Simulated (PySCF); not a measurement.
C₅H₁₆GaP.
Geometry (PBE0-D3(BJ)/def2-SVP, Å), atoms numbered from 1 in this order:
```
atom  x, y, z in Å
C1     1.8476    0.2465    1.1522
C2     1.0993   -0.5519    0.0893
C3     1.7309   -0.3866   -1.2894
P4    -0.6809   -0.0420    0.0421
C5    -1.3457   -0.5128    1.6773
C6    -1.4769   -1.2286   -1.0962
Ga7   -1.1598    2.2881   -0.5377
H8     1.4397    0.0870    2.1611
H9     1.8051    1.3260    0.9390
H10    2.9066   -0.0534    1.1724
H11    1.1019   -1.6223    0.3680
H12    2.7959   -0.6641   -1.2512
H13    1.6651    0.6583   -1.6312
H14    1.2516   -1.0216   -2.0487
H15   -0.9412    0.1574    2.4484
H16   -1.1027   -1.5563    1.9301
H17   -2.4376   -0.3843    1.6606
H18   -1.2399   -2.2700   -0.8291
H19   -1.1511   -1.0284   -2.1263
H20   -2.5653   -1.0777   -1.0524
H21   -2.7413    2.1942   -0.4429
H22   -0.4142    3.0543    0.6315
H23   -0.5300    2.3781   -1.9888
```

Level: PBE0/pcSseg-1 in PySCF, non-relativistic, on one gas-phase PBE0-D3(BJ)/def2-SVP geometry that isn't relaxed in the solvent. The solvent is an IEF-PCM continuum (Bondi radii, 1.10 Å for H, scaled by 1.2). Specific hydrogen bonds and non-electrostatic terms are outside this model. Spin–orbit coupling is left out although an atom past zinc is present.

Gas phase at PBE0/pcSseg-1: HOMO -7.42 eV, LUMO 0.70 eV, dipole 5.85 D.

**Question.** What does the continuum do to the energy, the frontier levels and the dipole at PBE0/pcSseg-1 in tetrahydrofuran and methanol?

**Answer.** 
```json
{"solvent": "tetrahydrofuran", "ε": "7.426", "E(solvent) − E(gas) (kcal/mol)": "-6.70", "polarisation term (kcal/mol)": "-8.02", "distortion of the solute (kcal/mol)": "1.32", "HOMO (eV)": "-7.54", "LUMO (eV)": "0.91", "dipole (D)": "7.48"}
{"solvent": "methanol", "ε": "32.61", "E(solvent) − E(gas) (kcal/mol)": "-7.99", "polarisation term (kcal/mol)": "-9.93", "distortion of the solute (kcal/mol)": "1.94", "HOMO (eV)": "-7.55", "LUMO (eV)": "0.87", "dipole (D)": "7.84"}
```

Polarisation term: ½ Σ q·V over the induced surface charges. Distortion: the rise of the solute's own energy as its density leaves the gas-phase optimum. From tetrahydrofuran to methanol the lowering changes by a factor 1.19, Onsager's factor (ε − 1)/(2ε + 1) by 1.18 and ε itself by 4.4.

**Question.** Which radius a makes the point-dipole formula ΔE = −[(ε − 1)/(2ε + 1)]·μ²/a³ give the value in methanol, with the gas-phase dipole?

**Answer.** μ = 2.301 au and |ΔE| = 0.01273 Eh give a = 3.09 Å; the farthest nucleus lies 3.53 Å from the centroid of the nuclei, so such a sphere wouldn't even hold the nuclei. The formula assumes a rigid point dipole at the centre of a sphere.

**Question.** Give the dipole vector in the frame of the coordinates (D, pointing from negative to positive charge), gas and methanol.

**Answer.** Gas (1.48, -5.49, 1.35), solvent (1.81, -7.41, 1.83). Its length changes by +34 % and its direction by 1°.

**Question.** Which Hirshfeld charges (PBE0/pcSseg-1) respond most in methanol (means over atoms taken as equivalent)?

**Answer.** 
```
      atoms                      environment  gas (e)  solvent (e)  change
H21/H22/H23              hydrogen on gallium   -0.165       -0.184  -0.019
        Ga7      gallium bonded to P and 3 H   +0.142       +0.128  -0.014
        H11                 methine hydrogen   +0.037       +0.050  +0.013
         P4  phosphorus bonded to 3 C and Ga   +0.301       +0.310  +0.009
   H15 (×6)                  methyl hydrogen   +0.054       +0.060  +0.006
         C2   sp3 carbon bound to phosphorus   -0.051       -0.046  +0.005
      C5/C6   sp3 carbon bound to phosphorus   -0.148       -0.144  +0.004
      C1/C3                    methyl carbon   -0.113       -0.113   0.000
```

**Question.** How do the nuclear quadrupole coupling constants eQVzz/h respond in methanol?

**Answer.** 
```
    nucleus  Q (barn)  gas (MHz)  solvent (MHz)  η gas  η solvent
69Ga at Ga7     0.171      81.52          68.07   0.02       0.02
```

Run times: 3 timed runs behind this (PBE0/pcSseg-1 NMR shielding; inputs of 23 atoms) took 41 to 44 s of wall time each, on one thread of Arm Neoverse V2. The hosts were shared, so the times are rough.
